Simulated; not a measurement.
Program: an electronic-structure code. Geometries: PBE0-D4/def2-TZVP. ΔE: electronic, gas phase. CCSD(T)/CBS adds triple-zeta CCSD(T) − MP2 to the extrapolated MP2 energy (def2 sets, frozen cores). Functionals use def2-TZVPP. B3LYP here is the variant with VWN-RPA as its local correlation; programs differ in this. Elements past krypton have def2 core potentials. For I outer-core shells are correlated without core-valence functions, which leaves a few kJ/mol of doubt a bond. Each species was taken in one conformer, which may not be the lowest.

Reaction (formal exchange of groups at the Si–Al bond): `C[CH2][AlH][SiH3]` + `N=C(S)I` → `N=C([SiH3])S` + `C[CH2][AlH][I]`

Question: Is it downhill or uphill in electronic energy at CCSD(T)/CBS, and by how much? (An estimate is asked.)

Answer: Computed: Downhill: ΔE = -2.07 eV.

Question: What do these levels give: r2SCAN-D4, PBE0-D4, B3LYP-D4, ωB97X-V, r2SCAN, PBE0, B3LYP, HF/def2-TZVPP, MP2/def2-TZVPP, MP2/def2-QZVPP, SCS-MP2/def2-QZVPP, MP2/CBS(def2)? (An estimate is asked.)

Answer: the program gave: r2SCAN-D4 -1.99, PBE0-D4 -1.94, B3LYP-D4 -1.97, ωB97X-V -2.04, r2SCAN -1.99, PBE0 -1.95, B3LYP -1.98, HF/def2-TZVPP -2.34, MP2/def2-TZVPP -2.12, MP2/def2-QZVPP -2.14, SCS-MP2/def2-QZVPP -2.12, MP2/CBS(def2) -2.15 eV.

Largest T1 diagnostic among the species: 0.014.

From PBE to PBE0 (25 % exact exchange), in def2-TZVPP and without D4, ΔE moves by −0.14 eV. In def2-TZVPP, CCSD(T) changes the Hartree–Fock value by +0.30 eV (the triples alone add +0.04 eV) and MP2 changes it by +0.22 eV.

Wall times of runs on species here (6 to 13 atoms): PBE0-D4/def2-TZVPP single point (4 runs), 1.2 to 5.5 s each; r2SCAN-D4/def2-TZVPP single point (4 runs), 1.9 to 8.5 s each; PBE0-D4/def2-TZVP relaxation (4 runs), 12 s to 2.7 min each; CCSD(T)/def2-TZVPP single point (4 runs), 29 s to 3 min each. They ran on 2 to 4 threads of various AMD EPYC and Arm Neoverse processors. The hosts were shared, so the times are rough. The program was a development build.
